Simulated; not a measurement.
**Nudged elastic band run: H10HfN3OP**

Input:

```yaml
crystal:
  periodic: [false, false, false]
  atoms:
    - { symbol: Hf, position_ang: [-0.194832, 0.173735, -0.016666] }
    - { symbol: O, position_ang: [-0.271608, 0.160009, 1.936188] }
    - { symbol: H, position_ang: [-0.40956, 0.378213, 2.866206] }
    - { symbol: "N", position_ang: [1.744634, 0.191792, -0.705936] }
    - { symbol: H, position_ang: [2.549017, -0.246664, -0.242139] }
    - { symbol: H, position_ang: [2.097104, 0.729349, -1.505723] }
    - { symbol: "N", position_ang: [-1.102235, 1.812862, -0.862122] }
    - { symbol: H, position_ang: [-1.845569, 1.799531, -1.568907] }
    - { symbol: H, position_ang: [-0.97119, 2.787475, -0.563239] }
    - { symbol: "N", position_ang: [-1.158321, -1.462756, -0.822895] }
    - { symbol: H, position_ang: [-1.972453, -1.937138, -0.413188] }
    - { symbol: H, position_ang: [-0.837967, -2.028823, -1.61657] }
    - { symbol: P, position_ang: [1.41773, -3.756127, 1.374821] }
    - { symbol: H, position_ang: [0.401683, -3.171853, 0.530728] }
    - { symbol: H, position_ang: [2.475151, -3.065436, 0.679584] }
    - { symbol: H, position_ang: [1.284718, -2.701669, 2.347959] }
basis:
  gaussian: { orbitals: def2-SVP }
hamiltonian:
  xc: pbe
neb:
  order_check: false
  images: 9
  f_tol: 0.05
  max_iterations: 60
  final_atoms:
    - { symbol: Hf, position_ang: [0.04009296, -0.5506191, -0.295836] }
    - { symbol: O, position_ang: [1.02044449, 0.36198635, 1.76502164] }
    - { symbol: H, position_ang: [0.21601995, 0.52130241, 2.3014438] }
    - { symbol: "N", position_ang: [1.90458627, -0.1235012, -1.03246681] }
    - { symbol: H, position_ang: [2.39307389, -0.73635729, -1.69903032] }
    - { symbol: H, position_ang: [2.52233204, 0.66785422, -0.81810025] }
    - { symbol: "N", position_ang: [-1.27879812, 0.92848499, 0.31109464] }
    - { symbol: H, position_ang: [-2.23415384, 0.99313417, -0.06308025] }
    - { symbol: H, position_ang: [-1.06172997, 1.83740861, 0.73815998] }
    - { symbol: "N", position_ang: [-0.9192572, -1.53454079, -1.81562858] }
    - { symbol: H, position_ang: [-1.84221911, -1.98187698, -1.74327637] }
    - { symbol: H, position_ang: [-0.55083943, -1.74883529, -2.75073768] }
    - { symbol: P, position_ang: [-0.09391897, -2.73983315, 1.28543679] }
    - { symbol: H, position_ang: [1.03447799, -3.3718116, 0.64390074] }
    - { symbol: H, position_ang: [0.68085141, -2.3802759, 2.45908211] }
    - { symbol: H, position_ang: [1.37533964, -0.48001946, 2.13211755] }
  initial_path:
    images:
      - { positions_ang: [[-0.194832, 0.173735, -0.016666], [-0.271608, 0.160009, 1.936188], [-0.40956, 0.378213, 2.866206], [1.744634, 0.191792, -0.705936], [2.549017, -0.246664, -0.242139], [2.097104, 0.729349, -1.505723], [-1.102235, 1.812862, -0.862122], [-1.845569, 1.799531, -1.568907], [-0.97119, 2.787475, -0.563239], [-1.158321, -1.462756, -0.822895], [-1.972453, -1.937138, -0.413188], [-0.837967, -2.028823, -1.61657], [1.41773, -3.756127, 1.374821], [0.401683, -3.171853, 0.530728], [2.475151, -3.065436, 0.679584], [1.284718, -2.701669, 2.347959]] }
      - { positions_ang: [[-0.15683862, 0.13860092, -0.01391396], [-0.21637266, 0.13040303, 2.03235757], [-0.50797132, 0.24780598, 2.84482879], [1.81094703, 0.15511077, -0.71414793], [2.55525555, -0.37875839, -0.37859133], [2.19175927, 0.76925083, -1.3898822], [-1.09403481, 1.80826779, -0.83869927], [-1.89285852, 1.78481368, -1.45979921], [-0.88644718, 2.7727364, -0.61517624], [-1.13385016, -1.5335571, -0.80318975], [-1.89076147, -2.036287, -0.33902066], [-0.87094085, -2.03738334, -1.64380746], [1.35100013, -3.50383604, 1.28229761], [0.36086707, -3.24777352, 0.53956799], [2.44864928, -2.99590984, 0.60236037], [1.13789926, -2.41098419, 2.31291666]] }
      - { positions_ang: [[-0.11884525, 0.10346684, -0.01116191], [-0.16113731, 0.10079707, 2.12852713], [-0.60638264, 0.11739897, 2.82345158], [1.87726006, 0.11842954, -0.72235986], [2.56149409, -0.51085279, -0.51504365], [2.28641455, 0.80915266, -1.2740414], [-1.08583462, 1.80367358, -0.81527653], [-1.94014805, 1.77009636, -1.35069143], [-0.80170437, 2.7579978, -0.66711348], [-1.10937931, -1.60435819, -0.7834845], [-1.80906993, -2.13543599, -0.26485332], [-0.90391469, -2.04594367, -1.67104492], [1.28427027, -3.25154507, 1.18977422], [0.32005114, -3.32369405, 0.54840799], [2.42214756, -2.92638367, 0.52513675], [0.99108051, -2.12029938, 2.27787432]] }
      - { positions_ang: [[-0.08085187, 0.06833277, -0.00840987], [-0.10590197, 0.0711911, 2.2246967], [-0.70479396, -0.01300805, 2.80207438], [1.94357309, 0.08174831, -0.7305718], [2.56773264, -0.64294718, -0.65149598], [2.38106982, 0.8490545, -1.1582006], [-1.07763443, 1.79907937, -0.7918538], [-1.98743757, 1.75537904, -1.24158364], [-0.71696155, 2.74325919, -0.71905072], [-1.08490847, -1.67515929, -0.76377925], [-1.7273784, -2.23458499, -0.19068598], [-0.93688854, -2.05450401, -1.69828238], [1.2175404, -2.99925411, 1.09725084], [0.27923521, -3.39961457, 0.55724798], [2.39564584, -2.85685751, 0.44791312], [0.84426177, -1.82961457, 2.24283199]] }
      - { positions_ang: [[-0.0428585, 0.03319869, -0.00565782], [-0.05066662, 0.04158513, 2.32086626], [-0.80320528, -0.14341506, 2.78069717], [2.00988612, 0.04506707, -0.73878373], [2.57397118, -0.77504158, -0.78794831], [2.47572509, 0.88895633, -1.0423598], [-1.06943425, 1.79448516, -0.76843107], [-2.03472709, 1.74066172, -1.13247586], [-0.63221874, 2.72852059, -0.77098796], [-1.06043763, -1.74596039, -0.744074], [-1.64568686, -2.33373399, -0.11651864], [-0.96986238, -2.06306434, -1.72551983], [1.15081053, -2.74696314, 1.00472745], [0.23841928, -3.4755351, 0.56608798], [2.36914413, -2.78733135, 0.3706895], [0.69744302, -1.53892976, 2.20778965]] }
      - { positions_ang: [[-0.00486512, -0.00193539, -0.00290578], [0.00456872, 0.01197917, 2.41703583], [-0.9016166, -0.27382208, 2.75931996], [2.07619915, 0.00838584, -0.74699566], [2.58020973, -0.90713597, -0.92440063], [2.57038036, 0.92885816, -0.926519], [-1.06123406, 1.78989096, -0.74500834], [-2.08201662, 1.72594441, -1.02336807], [-0.54747592, 2.71378199, -0.82292519], [-1.03596678, -1.81676148, -0.72436874], [-1.56399533, -2.43288299, -0.0423513], [-1.00283623, -2.07162468, -1.75275729], [1.08408067, -2.49467218, 0.91220406], [0.19760335, -3.55145562, 0.57492797], [2.34264241, -2.71780519, 0.29346587], [0.55062428, -1.24824494, 2.17274731]] }
      - { positions_ang: [[0.00412649, -0.11167213, -0.06149182], [0.20774387, 0.0819806, 2.28663299], [-0.67808929, -0.11479718, 2.66774473], [2.04187658, -0.01799156, -0.80408989], [2.54278256, -0.87298024, -1.07932657], [2.5607707, 0.87665737, -0.90483525], [-1.10474687, 1.61760976, -0.53378774], [-2.11244406, 1.57938236, -0.83131051], [-0.65032673, 2.53850732, -0.51070816], [-1.01262487, -1.76031734, -0.94262071], [-1.61964009, -2.34268178, -0.38253631], [-0.91243687, -2.0070668, -1.95235337], [0.84848074, -2.54370437, 0.98685061], [0.36497827, -3.51552682, 0.58872253], [2.01028421, -2.65029933, 0.72658912], [0.71556735, -1.09459985, 2.16462136]] }
      - { positions_ang: [[0.01311811, -0.22140888, -0.12007787], [0.41091903, 0.15198204, 2.15623015], [-0.45456198, 0.04422772, 2.57616949], [2.007554, -0.04436897, -0.86118412], [2.50535539, -0.8388245, -1.23425251], [2.55116103, 0.82445658, -0.8831515], [-1.14825968, 1.44532857, -0.32256715], [-2.14287151, 1.43282031, -0.63925294], [-0.75317754, 2.36323264, -0.19849112], [-0.98928295, -1.7038732, -1.16087268], [-1.67528484, -2.25248058, -0.72272133], [-0.82203751, -1.94250892, -2.15194945], [0.61288081, -2.59273657, 1.06149715], [0.5323532, -3.47959801, 0.60251708], [1.67792601, -2.58279347, 1.15971237], [0.88051042, -0.94095475, 2.15649541]] }
      - { positions_ang: [[0.02210973, -0.33114562, -0.17866391], [0.61409418, 0.22198348, 2.02582732], [-0.23103467, 0.20325261, 2.48459426], [1.97323142, -0.07074638, -0.91827835], [2.46792823, -0.80466876, -1.38917844], [2.54155137, 0.7722558, -0.86146775], [-1.1917725, 1.27304738, -0.11134655], [-2.17329895, 1.28625826, -0.44719538], [-0.85602835, 2.18795796, 0.11372591], [-0.96594103, -1.64742906, -1.37912464], [-1.7309296, -2.16227938, -1.06290634], [-0.73163815, -1.87795105, -2.35154552], [0.37728089, -2.64176876, 1.1361437], [0.69972813, -3.44366921, 0.61631164], [1.34556781, -2.51528762, 1.59283561], [1.0454535, -0.78730965, 2.14836946]] }
      - { positions_ang: [[0.03110135, -0.44088236, -0.23724996], [0.81726933, 0.29198492, 1.89542448], [-0.00750736, 0.36227751, 2.39301903], [1.93890884, -0.09712379, -0.97537258], [2.43050106, -0.77051302, -1.54410438], [2.5319417, 0.72005501, -0.839784], [-1.23528531, 1.10076618, 0.09987404], [-2.2037264, 1.13969621, -0.25513782], [-0.95887916, 2.01268329, 0.42594295], [-0.94259912, -1.59098493, -1.59737661], [-1.78657435, -2.07207818, -1.40309136], [-0.64123879, -1.81339317, -2.5511416], [0.14168096, -2.69080096, 1.21079025], [0.86710306, -3.4077404, 0.63010619], [1.01320961, -2.44778176, 2.02595886], [1.21039657, -0.63366455, 2.1402435]] }
      - { positions_ang: [[0.04009296, -0.5506191, -0.295836], [1.02044449, 0.36198635, 1.76502164], [0.21601995, 0.52130241, 2.3014438], [1.90458627, -0.1235012, -1.03246681], [2.39307389, -0.73635729, -1.69903032], [2.52233204, 0.66785422, -0.81810025], [-1.27879812, 0.92848499, 0.31109464], [-2.23415384, 0.99313417, -0.06308025], [-1.06172997, 1.83740861, 0.73815998], [-0.9192572, -1.53454079, -1.81562858], [-1.84221911, -1.98187698, -1.74327637], [-0.55083943, -1.74883529, -2.75073768], [-0.09391897, -2.73983315, 1.28543679], [1.03447799, -3.3718116, 0.64390074], [0.68085141, -2.3802759, 2.45908211], [1.37533964, -0.48001946, 2.13211755]] }
```

Run as:

```bash
$ dft run input.yaml --threads 4 --pin off --max-ram 5120MiB --backend cpu --events-out ev --progress --plain --runs-dir out
```

Output, in part (warnings, iteration lines, the closing report on the highest movable image, with atoms numbered from 0):

```
NEB end point (image 0): max|allowed force component| = 2.611e-2 eV/Å (the criterion of neb.relax_end_points is 1.000e-2)
NEB end point (image 10): max|allowed force component| = 2.778e-2 eV/Å (the criterion of neb.relax_end_points is 1.000e-2)
NEB iter   1: max|band force component| = 2.352e1 eV/Å  barrier→ = 9.1177 eV  barrier← = 8.4328 eV  Δτ_max = 0.2000 Å  (380 SCF iters)
NEB iter   2: max|band force component| = 8.436e0 eV/Å  barrier→ = 3.0625 eV  barrier← = 2.3776 eV  Δτ_max = 0.2000 Å  (313 SCF iters)
NEB iter   3: max|band force component| = 3.302e0 eV/Å  barrier→ = 1.7657 eV  barrier← = 1.0808 eV  Δτ_max = 0.2000 Å  (318 SCF iters)
NEB iter   4: max|band force component| = 1.933e0 eV/Å  barrier→ = 1.5493 eV  barrier← = 0.8644 eV  Δτ_max = 0.2000 Å  (318 SCF iters)
NEB iter   5: max|band force component| = 9.479e-1 eV/Å  barrier→ = 1.4012 eV  barrier← = 0.7163 eV  Δτ_max = 0.2000 Å  (310 SCF iters)
NEB iter   6: max|band force component| = 7.155e-1 eV/Å  barrier→ = 1.2245 eV  barrier← = 0.5396 eV  Δτ_max = 0.1991 Å  (309 SCF iters)
NEB iter   7: max|band force component| = 5.290e-1 eV/Å  barrier→ = 1.1076 eV  barrier← = 0.4228 eV  CI = image 4  Δτ_max = 0.1818 Å  (297 SCF iters)
NEB iter   8: max|band force component| = 7.939e-1 eV/Å  barrier→ = 1.2196 eV  barrier← = 0.5347 eV  CI = image 4  Δτ_max = 0.0930 Å  (292 SCF iters)
NEB iter   9: max|band force component| = 6.495e-1 eV/Å  barrier→ = 1.1821 eV  barrier← = 0.4973 eV  CI = image 4  Δτ_max = 0.1830 Å  (274 SCF iters)
NEB iter  10: max|band force component| = 8.743e-1 eV/Å  barrier→ = 1.1338 eV  barrier← = 0.4489 eV  CI = image 4  Δτ_max = 0.0923 Å  (296 SCF iters)
NEB iter  11: max|band force component| = 4.009e-1 eV/Å  barrier→ = 1.1164 eV  barrier← = 0.4315 eV  CI = image 4  Δτ_max = 0.1809 Å  (278 SCF iters)
NEB iter  12: max|band force component| = 2.591e-1 eV/Å  barrier→ = 1.0927 eV  barrier← = 0.4078 eV  CI = image 4  Δτ_max = 0.1843 Å  (285 SCF iters)
NEB iter  13: max|band force component| = 2.609e-1 eV/Å  barrier→ = 1.0770 eV  barrier← = 0.3921 eV  CI = image 4  Δτ_max = 0.0918 Å  (291 SCF iters)
NEB iter  14: max|band force component| = 1.914e-1 eV/Å  barrier→ = 1.0692 eV  barrier← = 0.3843 eV  CI = image 4  Δτ_max = 0.0931 Å  (281 SCF iters)
NEB iter  15: max|band force component| = 1.787e-1 eV/Å  barrier→ = 1.0611 eV  barrier← = 0.3762 eV  CI = image 4  Δτ_max = 0.0918 Å  (280 SCF iters)
NEB iter  16: max|band force component| = 1.215e-1 eV/Å  barrier→ = 1.0557 eV  barrier← = 0.3708 eV  CI = image 4  Δτ_max = 0.0928 Å  (280 SCF iters)
NEB iter  17: max|band force component| = 1.399e-1 eV/Å  barrier→ = 1.0516 eV  barrier← = 0.3667 eV  CI = image 4  Δτ_max = 0.0463 Å  (277 SCF iters)
NEB iter  18: max|band force component| = 1.209e-1 eV/Å  barrier→ = 1.0485 eV  barrier← = 0.3636 eV  CI = image 4  Δτ_max = 0.0464 Å  (281 SCF iters)
NEB iter  19: max|band force component| = 2.219e-1 eV/Å  barrier→ = 1.0457 eV  barrier← = 0.3608 eV  CI = image 4  Δτ_max = 0.0232 Å  (278 SCF iters)
NEB iter  20: max|band force component| = 9.808e-2 eV/Å  barrier→ = 1.0442 eV  barrier← = 0.3593 eV  CI = image 4  Δτ_max = 0.0463 Å  (284 SCF iters)
NEB iter  21: max|band force component| = 1.587e-1 eV/Å  barrier→ = 1.0419 eV  barrier← = 0.3570 eV  CI = image 4  Δτ_max = 0.0231 Å  (282 SCF iters)
NEB iter  22: max|band force component| = 4.733e-2 eV/Å  barrier→ = 1.0410 eV  barrier← = 0.3561 eV  CI = image 4  Δτ_max = 0.0463 Å  (286 SCF iters)
NEB iter  23: max|band force component| = 6.887e-2 eV/Å  barrier→ = 1.0395 eV  barrier← = 0.3547 eV  CI = image 4  Δτ_max = 0.0931 Å  (32 SCF iters)
NEB iter  24: max|band force component| = 2.006e-1 eV/Å  barrier→ = 1.0382 eV  barrier← = 0.3533 eV  CI = image 4  Δτ_max = 0.0464 Å  (280 SCF iters)
NEB iter  25: max|band force component| = 1.152e-1 eV/Å  barrier→ = 1.0373 eV  barrier← = 0.3524 eV  CI = image 4  Δτ_max = 0.0464 Å  (283 SCF iters)
NEB iter  26: max|band force component| = 6.929e-2 eV/Å  barrier→ = 1.0364 eV  barrier← = 0.3515 eV  CI = image 4  Δτ_max = 0.0464 Å  (284 SCF iters)
NEB iter  27: max|band force component| = 5.423e-2 eV/Å  barrier→ = 1.0355 eV  barrier← = 0.3506 eV  CI = image 4  Δτ_max = 0.0463 Å  (284 SCF iters)
NEB iter  28: max|band force component| = 6.586e-2 eV/Å  barrier→ = 1.0345 eV  barrier← = 0.3497 eV  CI = image 4  Δτ_max = 0.0232 Å  (284 SCF iters)
NEB iter  29: max|band force component| = 6.529e-2 eV/Å  barrier→ = 1.0341 eV  barrier← = 0.3492 eV  CI = image 4  Δτ_max = 0.0116 Å  (287 SCF iters)
NEB iter  30: max|band force component| = 2.730e-2 eV/Å  barrier→ = 1.0339 eV  barrier← = 0.3490 eV  CI = image 4  Δτ_max = 0.0232 Å  (291 SCF iters)
NEB iter  31: max|band force component| = 2.769e-2 eV/Å  barrier→ = 1.0334 eV  barrier← = 0.3485 eV  CI = image 4  Δτ_max = 0.0000 Å  (335 SCF iters)
Total energy: -17259.41887785 eV, -634.2719449066 hartree
Atom 0 at     0.098117    -0.408813    -0.025905 Å, force     0.002015     0.000895    -0.000812 eV/Å
Atom 1 at    -0.034010    -0.068361     2.138429 Å, force    -0.001583    -0.004603    -0.001932 eV/Å
Atom 2 at    -0.825828     0.073232     2.691043 Å, force     0.001327    -0.000347     0.001854 eV/Å
Atom 3 at     1.831722    -0.130865    -1.068333 Å, force    -0.003554    -0.003191    -0.000227 eV/Å
Atom 4 at     2.658260    -0.736319    -0.999198 Å, force     0.000522     0.000076    -0.000959 eV/Å
Atom 5 at     2.061452     0.672674    -1.661973 Å, force     0.001088    -0.001155    -0.001365 eV/Å
Atom 6 at    -0.868875     1.374248    -0.300232 Å, force     0.003127     0.002576     0.002171 eV/Å
Atom 7 at    -1.564366     1.578892    -1.025401 Å, force    -0.000368    -0.001200    -0.000591 eV/Å
Atom 8 at    -0.701194     2.231081     0.242907 Å, force    -0.000650     0.000660    -0.001135 eV/Å
Atom 9 at    -1.110002    -1.603451    -1.155446 Å, force     0.000789     0.004239     0.005057 eV/Å
Atom 10 at    -2.070945    -1.874340    -0.911567 Å, force    -0.001325    -0.001813    -0.001941 eV/Å
Atom 11 at    -0.857678    -2.082628    -2.026976 Å, force    -0.003314    -0.001775     0.000366 eV/Å
Atom 12 at     1.286916    -2.686107     1.747721 Å, force     0.002049    -0.000306    -0.001803 eV/Å
Atom 13 at     0.502566    -3.266188     0.685575 Å, force     0.002234    -0.000193    -0.008298 eV/Å
Atom 14 at     2.355365    -2.275820     0.869093 Å, force     0.001064     0.002487     0.009396 eV/Å
Atom 15 at     0.444802    -1.134735     2.218362 Å, force    -0.003422     0.003650     0.000220 eV/Å
Dipole moment:    -0.529742     0.479738    -0.265856 e Å
```

The run converged. The band force fell under the threshold earlier too, but the program's further tests of the path sent the band on. A vibrational analysis at the climbing image gives one clearly imaginary mode, 607i cm⁻¹: a first-order saddle point. The orbitals stay closed-shell, which can raise the energy where a bond breaks towards radicals; this wasn't checked here.

Final band (atoms are numbered from 1 in the order of the input):

| image | path coordinate (Å) | energy (eV) | P13–H16 (Å) | Hf1–P13 (Å) | O2–H16 (Å) |
| --- | --- | --- | --- | --- | --- |
| 0 | 0.00 | 0.00 | 1.44 | 4.47 | 3.28 |
| 1 | 0.89 | 0.00 | 1.44 | 4.33 | 2.71 |
| 2 | 1.77 | 0.07 | 1.44 | 4.04 | 2.30 |
| 3 | 2.66 | 0.31 | 1.46 | 3.58 | 1.91 |
| 4 | 3.54 | 1.03 | 1.83 | 3.12 | 1.17 |
| 5 | 4.62 | 0.82 | 2.22 | 2.81 | 1.00 |
| 6 | 5.70 | 0.78 | 2.28 | 2.78 | 1.00 |
| 7 | 6.77 | 0.75 | 2.47 | 2.72 | 0.98 |
| 8 | 7.84 | 0.74 | 2.82 | 2.69 | 0.98 |
| 9 | 8.91 | 0.70 | 2.72 | 2.72 | 0.98 |
| 10 | 9.99 | 0.68 | 2.83 | 2.70 | 0.98 |

The run took 9.7 min on 4 threads of Arm Neoverse V2, on a shared host, peak memory 0.24 GiB.
